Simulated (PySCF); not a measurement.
A PySCF script (with the pyscf-properties extension) for the NMR shieldings of SMILES [H]/N=C\[C@H](F)[CH2][GeH3], C$_{3}$H$_{8}$FGeN, on a GFN2-xTB geometry:

```python
import basis_set_exchange as bse
import numpy as np
from pyscf import gto, dft
from pyscf.prop import nmr

atoms = """
N     2.714816   -0.300578    0.963725
C     2.005650    0.257829    0.100298
C     0.538325    0.586299    0.176107
F     0.056957    0.299472    1.452059
C    -0.275662   -0.224884   -0.820411
Ge   -2.145473   -0.306776   -0.169972
H     2.229680   -0.529011    1.832104
H     2.468692    0.520412   -0.847393
H     0.373513    1.661983    0.037094
H     0.132294   -1.234996   -0.891869
H    -0.204697    0.228859   -1.807610
H    -2.600966    1.064682    0.204347
H    -2.263999   -1.203153    1.010492
H    -3.029806   -0.820613   -1.261136
"""
names = dict.fromkeys(["N", "C", "F", "Ge", "H"], "pcSseg-1")
basis = {el: gto.basis.parse(bse.get_basis(n, elements=[el], fmt="nwchem")) for el, n in names.items()}
mol = gto.M(atom=atoms, basis=basis, charge=0, verbose=0)
mf = dft.RKS(mol, xc="PBE0")
mf.grids.level = 2
mf.grids.alignment = dft.numint.BLKSIZE   # the property module wants whole blocks of grid points
mf.conv_tol = 1e-9
mf.kernel()

calc = nmr.RKS(mf)   # GIAO
C = mf.mo_coeff
Co = C[:, mf.mo_occ > 0]
resp = mf.gen_response(singlet=True, hermi=2)
def vind(x):   # induced exchange potential for any number of trial vectors
    d = np.einsum("pi,xij,qj->xpq", C, 2 * x.reshape(-1, C.shape[1], Co.shape[1]), Co, optimize=True)
    return np.einsum("xpq,pi,qj->xij", resp(d - d.transpose(0, 2, 1)), C, Co, optimize=True).ravel()
mo1, _ = nmr.rhf.solve_mo1(calc, with_cphf=vind)
sigma = calc.kernel(mo1)
for i, s in enumerate(sigma):   # ppm
    print("%2d %-2s %9.2f" % (i, mol.atom_pure_symbol(i), np.trace(s) / 3))
```

Question: What are the results?

Answer: 
```
 0 N     -73.40
 1 C      14.08
 2 C      91.82
 3 F     384.84
 4 C     168.73
 5 Ge   1573.99
 6 H      20.41
 7 H      23.83
 8 H      26.86
 9 H      30.32
10 H      30.36
11 H      28.10
12 H      28.03
13 H      28.20
```

These numbers come from an equivalent density-fitted implementation of the same equations, which agrees with the script to about 0.01 ppm for H and up to a few tenths of a ppm for heavy atoms, so last digits may differ.

Relativistic effects, spin–orbit coupling among them, are left out; they matter for Ge and for the light atoms bonded to it.

Size and cost of the density-fitted run: 166 basis functions, 27 s wall time on 1 thread of an Arm Neoverse V1, shared host; peak memory 0.71 GiB.
